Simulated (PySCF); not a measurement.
**Successive ionisation energies of neptunium**

Calculated with PySCF 2.14, two-component X2C-1e (Gaussian nucleus, no Breit or QED terms), each ion in its own even-tempered basis; GMP2 freezes the deep shells of the larger ions and drops the highest virtual spinors; eV.

| ion | configuration | GHF (spin-free) | GHF (screened spin-orbit) | GMP2 (screened spin-orbit) | NIST | kind |
| --- | --- | --- | --- | --- | --- | --- |
| Np⁴⁷⁺ | [Kr] 4d10 | 2699.1 | 2674.3 | 2674.7 | 2675 ± 4 | theoretical |
| Np⁴⁸⁺ | [Kr] 4d9 | 2767.5 | 2743.7 | 2744.1 | 2745 ± 4 | theoretical |
| Np⁴⁹⁺ | [Kr] 4d8 | 2840.8 | 2816.9 | 2817.3 | 2817 ± 4 | theoretical |
| Np⁵⁰⁺ | [Kr] 4d7 | 2914.5 | 2894.5 | 2894.4 | 2894 ± 4 | theoretical |
| Np⁵¹⁺ | [Kr] 4d6 | 2984.5 | 2968.6 | 2968.3 | 2969 ± 4 | theoretical |
| Np⁵²⁺ | [Kr] 4d5 | 3079.8 | 3040.2 | 3040.0 | 3041 ± 4 | theoretical |
| Np⁵³⁺ | [Kr] 4d4 | 3151.5 | 3182.9 | 3183.3 | 3181 ± 5 | theoretical |
| Np⁵⁴⁺ | [Kr] 4d3 | 3226.9 | 3257.1 | 3257.6 | 3255 ± 5 | theoretical |
| Np⁵⁵⁺ | [Kr] 4d2 | 3303.1 | 3338.2 | 3338.2 | 3338 ± 5 | theoretical |
| Np⁵⁶⁺ | [Kr] 4d1 | 3375.2 | 3413.4 | 3413.3 | 3413 ± 5 | theoretical |
| Np⁵⁷⁺ | [Kr] | 3794.9 | 3707.3 | 3708.7 | 3718 ± 6 | theoretical |
| Np⁵⁸⁺ | [Ar] 3d10 4s2 4p5 | 3869.4 | 3784.0 | 3785.4 | 3792 ± 6 | theoretical |
